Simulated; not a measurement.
Consider the formal exchange of groups at the Si–F bond: `N[SiH](F)[SeH]` + CH₄ → `C[SiH](N)[SeH]` + H–F.

Isolated molecules relaxed with PBE0-D4/def2-TZVP; ΔE leaves out vibrations. CCSD(T)/CBS adds triple-zeta CCSD(T) − MP2 to the extrapolated MP2 energy (def2 sets, frozen cores). This one scheme is used for every species. DFT in def2-TZVPP. B3LYP here is the variant with VWN-RPA as its local correlation; programs differ in this. For Se outer-core shells are correlated without core-valence functions, which leaves a few kJ/mol of doubt a bond. Scalar relativity is left out up to krypton. One conformer a species, not always the lowest.

`N[SiH](F)[SeH]`:

Cartesian coordinates in Å:
```
N -0.490 -0.253 1.071
Si 0.439 0.508 -0.125
F 1.949 0.077 0.160
Se -0.320 -0.113 -2.163
H -1.481 -0.384 0.963
H -0.190 -0.293 2.032
H 0.461 1.988 -0.160
H -0.369 -1.530 -1.778
```

CH₄:

Z-matrix (Å, degrees):
```
C
H 1 1.090
H 1 1.090 2 109.5
H 1 1.090 2 109.5 3 -120.0
H 1 1.090 2 109.5 3 120.0
```

`C[SiH](N)[SeH]`:

Z-matrix (Å, degrees):
```
C
Si 1 1.861
H 1 1.092 2 110.8
H 1 1.094 2 110.9 3 -120.7
H 1 1.092 2 110.3 3 119.8
N 2 1.711 1 107.8 3 58.5
Se 2 2.289 1 113.7 3 -57.5
H 2 1.492 1 109.2 3 -174.6
H 6 1.006 2 121.6 1 -176.4
H 6 1.006 2 121.0 1 30.7
H 7 1.468 2 92.9 1 -96.7
```

H–F:

```xyz
2

F    -0.030    0.108   -0.446
H     0.030   -0.108    0.446
```

| level | ΔE (kJ/mol) |
| --- | --- |
| B3LYP-D4 | 154.7 |
| SCS-MP2/def2-TZVPP | 153.0 |

Task: What does CCSD(T)/CBS give? (An estimate is asked.)

Result: The calculation gave: +147.6 kJ/mol. The listed levels differ from it by 7.1, 5.4 kJ/mol.

Largest T1 diagnostic among the species: 0.010.

The D4 term adds −7.3 kJ/mol with B3LYP and −4.2 kJ/mol with PBE0; it sums over pairs of atoms, weighted by their polarisabilities, and B3LYP, whose exchange is more repulsive, gets the larger term. In def2-TZVPP, CCSD(T) changes the Hartree–Fock value by −23.1 kJ/mol (the triples alone add −2.7 kJ/mol) and MP2 changes it by −24.6 kJ/mol.

CCSD(T)/CBS has its own doubt, a few kJ/mol and more with outer-core shells, so smaller differences from it don't rank the levels.

Wall times of runs on species here (2 to 11 atoms): PBE0-D4/def2-TZVPP single point (4 runs), 0.15 to 3.1 s each; PBE0-D4/def2-TZVP vibrational analysis (3 runs), 1.2 to 99 s each; B3LYP-D4/def2-TZVPP single point (4 runs), 0.25 to 4.8 s each; PBE0-D4/def2-TZVP relaxation (4 runs), 0.76 to 32 s each; CCSD(T)/def2-TZVPP single point (4 runs), 0.25 s to 2.7 min each. They ran on 2 to 4 threads of Arm Neoverse V2 (where recorded). Some hosts were shared with other jobs. The program was a development build.
